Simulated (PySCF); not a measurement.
## Ionisation energy of Ds(90+) by level of theory

Ds(90+) [Ar] 3d2 (3F) → Ds(91+) [Ar] 3d1 (2D), as a difference of total energies. All numbers are calculated (PySCF 2.14, the spin-free X2C one-electron Hamiltonian (Gaussian nucleus), in an uncontracted even-tempered set (16 s from 37 bohr⁻², ratio 2.5; 13 p from 48 bohr⁻², ratio 2.5; 7 d from 48 bohr⁻², ratio 2.5; 4 f from 170 bohr⁻², ratio 2.7; 3 g from 250 bohr⁻², ratio 2.7)). Correlated levels: outer shells: [Ne] frozen; virtual orbitals above 40 to 60 times the deepest correlated orbital energy dropped. The calculations carry no spin-orbit coupling.

```tsv
method	ionisation energy (eV)
UHF	13713.0
LDA	13707.4
PBE0	13711.6
r2SCAN	13714.8
TPSSh	13711.2
MP2 (outer shells)	13712.9
SCS-MP2 (outer shells)	13712.8
```

Problem. Estimate what PBE gives.

Solution. 13710.6 eV, closest to TPSSh among the rows shown.

Problem. Estimate what PW91 gives.

Solution. 13712.0 eV, closest to PBE0 among the rows shown.

Spin-orbit coupling is strong in these open shells (close to jj coupling). The scalar numbers leave it out and a first-order estimate fails, so it can dominate the gap to the real levels.

Breit and QED terms and the two-electron picture change are absent.

For comparison: 14000 ± 300 eV (theoretical estimate listed by NIST; NIST Atomic Spectra Database, ionization energies).
